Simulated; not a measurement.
The same redistribution along the group F, Cl, Br.

Calculated with an electronic-structure code (gas phase, PBE0-D4/def2-TZVP geometries, no zero-point term in ΔE). CCSD(T)/CBS is the MP2 limit (def2-TZVPP, def2-QZVPP) plus CCSD(T) − MP2 in def2-TZVPP, frozen cores. Functionals use def2-TZVPP. def2 core potentials past Kr. For Br, Se, Sn outer-core shells are correlated without core-valence functions, which leaves a few kJ/mol of doubt a bond. Scalar relativity is left out up to krypton. Each species was taken in one conformer, which may not be the lowest.

```tsv
reaction	CCSD/CBS(def2) (kJ/mol)	RPA@PBE/def2-TZVPP (kJ/mol)
`[F][SnH3]` + `NC(O)=[Se]` → `[OH][SnH2][F]` + `NC=[Se]`	-41	-36
`[Cl][SnH3]` + `NC(O)=[Se]` → `[OH][SnH2][Cl]` + `NC=[Se]`	-36	-32
`[Br][SnH3]` + `NC(O)=[Se]` → `[OH][SnH2][Br]` + `NC=[Se]`	-35	-31
```

Give the CCSD(T)/CBS values in the same order. (Best estimate.)

The calculation gave: -43, -39, -38 kJ/mol.

Largest T1 diagnostic: 0.017, for `NC=[Se]`.

Wall-clock times of runs on species here: PBE0-D4/def2-TZVP vibrational analysis (8 runs), 15 s to 1.8 min each. They ran on 2 threads of AMD EPYC 7R13 or Arm Neoverse V1 (where recorded). Some shared hosts; development build.
